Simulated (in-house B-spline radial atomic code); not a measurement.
Orbital energies and mean radii along the 68-electron series, configuration [Xe] 4f14. The effective charge is n√(-2ε), a non-relativistic measure. Computed with a radial B-spline atomic code at the basis-set limit: Dirac-Hartree-Fock, average of the configuration, finite nuclei.

For ions that NIST doesn't list, the configuration is carried over from the isoelectronic series.

```tsv
ion	Z	energy of 4d3/2 (Eh)	mean radius of 4d3/2 (bohr)	energy of 5p1/2 (Eh)	mean radius of 5p1/2 (bohr)	energy of 5s1/2 (Eh)	mean radius of 5s1/2 (bohr)	effective charge of 4d3/2
Es31+	99	-70.939	0.30861	-42.979	0.55807	-46.343	0.5485	47.645
Fm32+	100	-74.164	0.30369	-45.233	0.54642	-48.688	0.53758	48.716
Md33+	101	-77.458	0.29892	-47.55	0.53517	-51.096	0.52702	49.786
No34+	102	-80.822	0.29428	-49.929	0.5243	-53.568	0.51679	50.856
Lr35+	103	-84.255	0.28977	-52.373	0.51377	-56.104	0.50687	51.925
Rf36+	104	-87.759	0.28539	-54.882	0.50357	-58.706	0.49725	52.993
```

(1) How does the screening of 4d3/2 change?

Results:

(1) Z less the effective charge goes from 51.35 at Z = 99 to 51.01 at Z = 104.

Run times: 6 timed runs behind this needed 0.88 to 2.1 s of wall time each (median 1.4 s), on one thread (processor not recorded).
